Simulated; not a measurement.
The tantalum ion Ta4+, configuration [Xe] 4f14 5d1 (the NIST ground configuration). Calculated with a radial shooting solver on a logarithmic mesh with Libxc functionals: scalar-relativistic Kohn-Sham, exchange-only PBE, spin-unpolarised, spherical densities, finite nucleus; Fermi nuclear charge, rms radius 5.3507 fm.

X-ray form factor f0, the Fourier transform of the density (f0(0) = 69):

sin(theta)/lambda (1/angstrom),f0 (electrons)
0.05,68.448
0.1,66.868
0.15,64.462
0.2,61.496
0.25,58.231
0.3,54.884
0.4,48.495
0.5,42.910
0.6,38.164
0.8,30.619
1,25.013
1.25,20.204
1.5,17.198
2,13.616

The run behind this needed 0.19 s of wall time on one thread (processor not recorded).
